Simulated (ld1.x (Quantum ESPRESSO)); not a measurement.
## Pseudopotential generation for Si (Z = 14): TM, PBE, non-relativistic.

Input for ld1.x (Quantum ESPRESSO) 7.5:

```
&input
   title='Si', zed=14., rel=0, dft='PBE', iswitch=3,
   config='[Ne] 3s2 3p0 3d-2',
   nld=3, rlderiv=1.80, eminld=-4.0, emaxld=5.0, deld=0.02
 /
 &inputp
   pseudotype=2, tm=.true., lloc=2,
   nlcc=.true., new_core_ps=.true.,
   file_pseudopw='Si.UPF', file_wfcaegen='ae.wfc', file_wfcncgen='nc.wfc', file_beta='beta', file_chi='chi'
 /
3
3S  1  0   2.00   0.00  1.65  1.65  0.0
3P  2  1   0.00   0.00  1.65  1.65  0.0
3D  3  2  -2.00   0.30  1.35  1.35  0.0
 &test
   configts(1)='3s2 3p0'
 /
```

Command:

```bash
ld1.x < Si.in > Si.out
```

Resulting log (shortened: banner, matrices, multipoles, cross overlaps and the repeated all-electron block are left out):

```
Program LD1 v.7.5
     --------------------------- All-electron run ----------------------------

     Si

     atomic number is 14.00
     dft =PBE   lsd =0 sic =0 latt =0  beta=0.20 tr2=1.0E-14
     Exchange-correlation= PBE
                           (   1   4   3   4   0   0   0)
     mesh =1141 r(mesh) = 100.57892 a.u. xmin = -7.00 dx = 0.01250
     1 Ry =  13.60569312 eV

     n l     nl                  e(Ry)          e(Ha)          e(eV)
     1 0     1S 1( 2.00)      -132.5250       -66.2625     -1803.0948
     2 0     2S 1( 2.00)       -11.7704        -5.8852      -160.1441
     2 1     2P 1( 6.00)        -8.5950        -4.2975      -116.9404
     3 0     3S 1( 2.00)        -2.0930        -1.0465       -28.4772
     3 1     3P 1( 0.00)        -1.5079        -0.7539       -20.5157

     final scf error:  8.3E-15 reached in  20 iterations

     Etot =    -576.660891 Ry,    -288.330446 Ha,   -7845.871122 eV

     Ekin =     575.876973 Ry,     287.938486 Ha,    7835.205369 eV
     Encl =   -1356.346046 Ry,    -678.173023 Ha,  -18454.028064 eV
     Eh   =     243.981310 Ry,     121.990655 Ha,    3319.534834 eV
     Exc  =     -40.173129 Ry,     -20.086564 Ha,    -546.583262 eV

     normalization and overlap integrals

     s(1S/1S) =  1.000000  <r> =   0.1116  <r2> =    0.0168  r(max) =   0.0732
     s(2S/2S) =  1.000000  <r> =   0.5691  <r2> =    0.3869  r(max) =   0.4543
     s(2P/2P) =  1.000000  <r> =   0.5367  <r2> =    0.3631  r(max) =   0.3861
     s(3S/3S) =  1.000000  <r> =   1.9556  <r2> =    4.3815  r(max) =   1.7091
     s(3P/3P) =  1.000000  <r> =   2.2343  <r2> =    5.7818  r(max) =   1.9126

     ------------------------ End of All-electron run ------------------------

     --------------------- Generating NC pseudopotential ---------------------

      Generating local pot.: lloc=2, matching radius rcloc =   1.3500

      Computing core charge for nlcc:

       r > 1.15 : true rho core
      Core charge pseudized with two Bessel functions
      Integrated core pseudo-charge :   3.98

      Wfc   3S  rcut= 1.667  Using Troullier-Martins method

      Wfc   3P  rcut= 1.667  Using Troullier-Martins method

     ------------------- End of pseudopotential generation -------------------

     Computing logarithmic derivative in   1.80798
     Computing logarithmic derivative in   1.80798
     Computing the partial wave expansion
     R is outside the sphere for l=    0 j= 0.00
     R is outside the sphere for l=    1 j= 0.00
       no projector for channel:   2

     ---------------------- Testing the pseudopotential ----------------------

     Si

     atomic number is 14.00   valence charge is  4.00
     dft =PBE   lsd =0 sic =0 latt =0  beta=0.20 tr2=1.0E-14
     mesh =1141 r(mesh) = 100.57892 xmin = -7.00 dx = 0.01250

     n l     nl             e AE (Ry)        e PS (Ry)    De AE-PS (Ry)
     1 0     3S   1( 2.00)       -2.09304       -2.09304        0.00000
     2 1     3P   1( 0.00)       -1.50788       -1.50788       -0.00000

     eps = 3.0E-17  iter =  4

     Etot =    -576.660891 Ry,    -288.330446 Ha,   -7845.871122 eV
     Etotps =   -12.355066 Ry,      -6.177533 Ha,    -168.099236 eV

     Ekin =       1.297523 Ry,       0.648762 Ha,      17.653702 eV
     Encl =      -9.454976 Ry,      -4.727488 Ha,    -128.641503 eV
     Ehrt =       1.832443 Ry,       0.916222 Ha,      24.931662 eV
     Ecxc =      -7.773460 Ry,      -3.886730 Ha,    -105.763308 eV
     (Ecc =      -6.553511 Ry,      -3.276755 Ha,     -89.165054 eV)
     Epseu=       1.743403 Ry,       0.871702 Ha,      23.720211 eV

     ---------------------- End of pseudopotential test ----------------------
```

Note: ghost state, extra bound levels that the all-electron valence spectrum of the same l lacks: s at -21.0 eV. A true bound ghost makes a file unfit for plane-wave use.

Generation and configuration tests took about 0.9 s on one core of a shared server CPU.
